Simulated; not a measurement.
The numbers below are computed, except where a source is named.
Q: Coulomb parameter of the 4f shell of the erbium ion Er3+ in the model configuration [Xe] 4f10 5d1, as a second difference U = [E(n + 0.5) + E(n - 0.5) - 2 E(n)] / (0.5)^2 with all orbitals relaxed. "Bare": the charge of the atom changes with n. "Screened": the 5d shell takes up the change at fixed total charge, which measures U(4f,4f) + U(5d,5d) - 2 U(4f,5d). Level of theory: Dirac Kohn-Sham, LDA (Slater exchange, Perdew-Wang correlation), spin-unpolarised, spherical densities, finite nucleus; open shells are shared between the two j in proportion to 2j + 1; Fermi nuclear charge, rms radius 5.2516 fm (a radial shooting solver on a logarithmic mesh with Libxc functionals). Estimate both.

A: U(bare) = 20.459 eV, U(screened by 5d) = 5.878 eV.

Run times: 5 timed runs behind this took 0.17 to 0.18 s of wall time each (median 0.17 s), on one thread (processor not recorded).
